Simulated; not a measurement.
Harmonic frequencies (cm⁻¹) at PBE0-D4/def2-TZVP from the program: 38, 88, 181, 206, 327, 527, 608, 885, 912, 1025, 1097, 1229, 1401, 1452, 1480, 1486, 3020, 3084, 3097, 3129, 3164.

Each molecule was computed in one conformer, which needn't be the lowest.

Which molecule is it?
A. `[CH3][Ga][N]=C=O`•
B. `O[Si](O)[SiH3]`•
C. `[CH2][Ga]([CH3])[Cl]`•
D. `C[CH2][In][F]`•

D.

Wall-clock times of runs on species here: PBE0-D4/def2-TZVP vibrational analysis (4 runs), 76 s to 2.3 min each. They ran on 4 threads of various Arm Neoverse and Intel Xeon processors. Shared hosts; development build.
